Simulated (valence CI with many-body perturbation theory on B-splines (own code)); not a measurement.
The numbers below are computed, except where a source is named.
**Hyperfine factors and g values of Md⁶⁹⁺**

Level of theory: relativistic CI+MBPT: four valence electrons over a frozen Dirac-Fock core [Ar] 3d10, radial functions for each j: 11 s, 11 p, 9 d, 7 f, 5 g, 2 h, 1 i, with the one-electron correlation potential Σ1 (screened to all orders), the two-electron term Σ2, the three-electron term Σ3, Breit, model QED; selected single and double excitations, second order for the rest (own B-spline code, finite nucleus).

No measured spectrum was set against this ion. As an estimate, large intervals hold to a few tenths of a per cent, small ones and those within an open d or f shell to about a per cent.

A/g_I is the dipole constant over the nuclear g factor μ/I (μ in nuclear magnetons, uniformly magnetised nucleus), B/Q the quadrupole constant per barn. Both hold the static response of the core; the bare values leave it out. Large factors of s and p1/2 electrons are usually good to 5 to 10 %; those of open d and f shells near neutrality can be off by tens of per cent, and small factors of p3/2, d and f electrons come from cancelling terms and can be off by a factor of two or in sign, in half-filled shells by more. B is blank for J = 1/2, where it vanishes, and for nearly pure S terms. Energies count from the lowest level. Levels with J = 0 are left out.

Levels are named by their leading jj configuration (3d3/2^4 stands for four electrons in 3d with j = 3/2), which in mixed levels can hold well under half, so a name can repeat and another be missing. Letters in brackets count levels of one name in rising energy.

```csv
Level,E (Ry),g,A/g_I (MHz),A/g_I bare,B/Q (MHz/b),B/Q bare
(4s^2 4p1/2 4p3/2) J=1,37.96,1.491,-687000,-674000,228000,223000
(4s^2 4p1/2 4p3/2) J=2,38.43,1.158,1090000,1060000,437000,427000
(4s 4p1/2^2 4p3/2) J=2,50.88,1.507,2610000,2540000,441000,431000
(4s 4p1/2^2 4p3/2) J=1,52.49,1.114,-2150000,-2090000,248000,243000
(4s^2 4p1/2 4d3/2) J=2,56.47,0.752,1020000,999000,94800,93900
(4s^2 4p1/2 4d3/2) J=1,58.71,0.842,-884000,-859000,47800,47300
(4s^2 4p1/2 4d5/2) J=2,65.11,1.282,-551000,-536000,63400,62400
(4s^2 4p1/2 4d5/2) J=3,65.25,1.103,659000,645000,69100,68000
(4s 4p1/2^2 4d3/2) J=1,69.53,0.466,-2340000,-2280000,42200,41900
(4s 4p1/2^2 4d3/2) J=2,70.01,1.111,2530000,2460000,82100,81400
(4s^2 4p3/2^2) J=2,76.76,1.318,202000,194000,19400,18900
(4s 4p1/2^2 4d5/2) J=3,77.87,1.332,1660000,1620000,69400,68300
(4s 4p1/2^2 4d5/2) J=2,78.80,1.037,-1570000,-1530000,55600,54800
(4s^2 4p1/2 4f5/2) J=3,84.81,0.814,641000,628000,25600,22900
(4s^2 4p1/2 4f5/2) J=2,85.57,0.877,-602000,-585000,13500,11500
(4s^2 4p1/2 4f7/2) J=3,87.62,1.194,-430000,-417000,16000,12300
(4s^2 4p1/2 4f7/2) J=4,87.66,1.075,481000,471000,14300,10200
(4s 4p1/2 4p3/2^2) J=2 [a],88.25,1.551,1560000,1520000,62600,61200
(4s 4p1/2 4p3/2^2) J=3,89.31,1.318,2380000,2320000,7020,6970
(4s 4p1/2 4p3/2^2) J=1 [a],90.88,1.302,2490000,2420000,-314000,-307000
(4s 4p1/2 4p3/2^2) J=2 [b],90.97,1.084,9080,7120,-32200,-31600
(4s 4p1/2 4p3/2^2) J=1 [b],91.17,1.333,1160000,1130000,254000,248000
(4s^2 4p3/2 4d3/2) J=2,96.32,1.050,90800,88800,-12800,-12500
(4s^2 4p3/2 4d3/2) J=3,96.47,1.072,174000,170000,522000,511000
(4s^2 4p3/2 4d3/2) J=1,96.55,1.089,191000,186000,-216000,-211000
(4s 4p1/2^2 4f5/2) J=2,97.96,0.645,-1620000,-1570000,6960,5120
(4s 4p1/2^2 4f5/2) J=3,98.14,1.054,1630000,1590000,11400,9040
(4s 4p1/2^2 4f7/2) J=4,100.52,1.248,1250000,1220000,3180,-702
(4s 4p1/2^2 4f7/2) J=3,100.95,1.011,-1190000,-1160000,2760,-669
(4s^2 4p3/2 4d5/2) J=4,102.61,1.240,101000,98300,546000,534000
(4s^2 4p3/2 4d5/2) J=2,103.28,1.219,64200,64000,-299000,-292000
(4p1/2^2 4p3/2^2) J=2,103.78,1.304,277000,268000,24100,23600
(4s^2 4p3/2 4d5/2) J=3,104.55,1.212,109000,107000,-34600,-33300
(4s^2 4p3/2 4d5/2) J=1,104.96,1.071,-46400,-40400,71100,69600
(4s 4p1/2 4p3/2 4d3/2) J=1 [a],106.42,1.110,894000,872000,-210000,-206000
```

The calculation behind this took 2.5 min of wall time on one thread of Intel Xeon 6975P-C (Granite Rapids). The host was shared with other jobs.
